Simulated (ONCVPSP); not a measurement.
## An all-electron radial function and its pseudo partner (francium)

Columns: radius, all-electron u(r) and pseudo u(r) of the 6s shell (level -28.53 eV) of francium in the configuration [Xe] 4f14 5d10 6s2 6p6 7s1; PBEsol, scalar-relativistic, ONCV scheme, ONCVPSP 4.0.1.

| r (bohr) | all-electron | pseudo |
| --- | --- | --- |
| 0.170 | -0.0416 | 0.0711 |
| 0.340 | 0.2042 | 0.1518 |
| 0.510 | -0.3835 | 0.2483 |
| 0.680 | -0.4344 | 0.3611 |
| 0.850 | -0.0770 | 0.4843 |
| 1.020 | 0.3413 | 0.6060 |
| 1.190 | 0.6552 | 0.7121 |
| 1.360 | 0.8333 | 0.7894 |
| 1.530 | 0.8984 | 0.8293 |
| 1.700 | 0.8855 | 0.8295 |
| 1.870 | 0.8252 | 0.7932 |
| 2.040 | 0.7404 | 0.7282 |
| 2.210 | 0.6467 | 0.6445 |
| 2.380 | 0.5537 | 0.5536 |
| 2.550 | 0.4670 | 0.4669 |
| 2.720 | 0.3892 | 0.3891 |
| 2.890 | 0.3213 | 0.3213 |
| 3.060 | 0.2633 | 0.2633 |
| 3.230 | 0.2144 | 0.2144 |
| 3.400 | 0.1738 | 0.1738 |
| 3.570 | 0.1402 | 0.1402 |
| 3.740 | 0.1128 | 0.1128 |
| 3.910 | 0.0905 | 0.0905 |
| 4.080 | 0.0724 | 0.0724 |
| 4.250 | 0.0578 | 0.0578 |
| 4.420 | 0.0461 | 0.0461 |

**Question.** How many radial nodes do the two functions have?

**Answer.** The all-electron 6s function has n − l − 1 = 5 (the table is too coarse to show those close to the nucleus); the pseudo-wave has 0, since the states of the same l below it are removed with the core.

**Question.** At about which radius was the pseudo-wave matched?

**Answer.** 2.40 bohr, where the columns begin to agree (steps of 0.17 bohr).

**Question.** Is the pseudo-wave norm-conserving?

**Answer.** Yes: the ONCV scheme keeps the norm inside the radius equal to the all-electron one, which fixes the energy derivative of the logarithmic derivative at the level.

Time and hardware: the ONCVPSP run behind this took 4.8 s of wall time on one thread (processor not recorded).
